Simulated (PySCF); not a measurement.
## Correlation energy of Po⁺ (polonium, charge +1)

[Xe] 4f14 5d10 6s2 6p3, high-spin 4S determinant. All numbers are calculated (PySCF 2.14, a scalar-relativistic core potential, in cc-pVTZ-PP with ECP60MDF (5s4p3d1f, 39 functions)). Frozen: 5s2 5p6 5d10; 5 electrons correlated.

MP2 pair energies summed by pair of shells (mhartree):

```tsv
pair	energy	share (%)
6s-6p	-33.15	65.3
6p-6p	-11.35	22.4
6s-6s	-6.23	12.3
```

Total MP2 correlation energy: -50.73 mhartree.

Same-spin part -14.27 and opposite-spin part -36.46 mhartree; SCS-MP2 scales them by 1/3 and 6/5 to -48.51 mhartree.

```json
{"level": "CCSD", "correlation energy (mhartree)": "-60.76"}
{"level": "(T)", "correlation energy (mhartree)": "-1.45"}
{"level": "CCSD(T)", "correlation energy (mhartree)": "-62.21"}
```

Diagnostics: T1 = 0.0032, D1 = 0.0073, largest double amplitude 0.043.

**Question.** Is a single reference adequate?

**Answer.** Yes, within this model without spin-orbit coupling: T1 lies below 0.03 and no double amplitude reaches 0.07.

Spin-orbit coupling is strong in this species, so the high-spin LS determinant is a model state.

Timing: of two timed runs behind this, the shorter took 0.01 s of wall time and the longer 0.33 s, on one thread of Arm Neoverse V1. The hosts were shared, so the times are rough. Work shared with other runs, such as the integrals, isn't counted.
